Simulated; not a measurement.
A geometry optimisation was started from the structure below. [trisilane]+ (intended: bonds 8 H–Si, 2 Si–Si), reference geometry (rough parent molecule geometry).

```xyz
11

Si     1.8377     0.7162    -0.0416
Si     0.1819    -0.9024    -0.1026
Si    -1.9683    -0.0687     0.1152
H      3.2055     0.2129    -0.1774
H      1.6539     1.6998    -1.1119
H      1.7985     1.4641     1.2178
H      0.4331    -1.9122     0.9400
H      0.2910    -1.6805    -1.3485
H     -2.2730     0.8900    -0.9501
H     -2.1283     0.6542     1.3796
H     -3.0320    -1.0735     0.0796
```
Charge +1, spin multiplicity 2.

Calculation: PBE0/def2-TZVP, unrestricted as run.

After 11 energy evaluations the energy has fallen by 26.7 kcal/mol and the intended bonds are there. The end point (C2v): first-order saddle, 76i cm⁻¹. The lowest imaginary mode moves mainly H6, H9, H5, H10, H4. The symmetry of the start probably held the run here.
Followed downhill from there, the structure relaxes by a further 0.21 kcal/mol and now the bonds are those of the previous point (now against before: another conformation, H–Si–Si–Si torsions 43/81/161° against 62/180°). The end point (C2): minimum.

Final geometry:
```xyz
11

Si     1.4890     0.8507    -0.0855
Si     0.2556    -1.2675    -0.1441
Si    -1.6959     0.1758     0.2022
H      2.8136     0.2408     0.2069
H      1.3256     1.4022    -1.4446
H      0.9494     1.6878     1.0044
H      0.4992    -2.1646     1.0048
H      0.3240    -1.9187    -1.4690
H     -1.5658     1.3696    -0.6566
H     -1.6972     0.4402     1.6542
H     -2.6976    -0.8159    -0.2725
```

At the end point <S²> = 0.76. Bonds are judged by distance (1.2 times the sum of covalent radii, 1.32 for bridging hydrogen, 1.5 where pieces are held stiffly; atoms across a flat four-ring of two O, N, S or halogen bridges, and doubly bridged s-block atoms, are not joined).
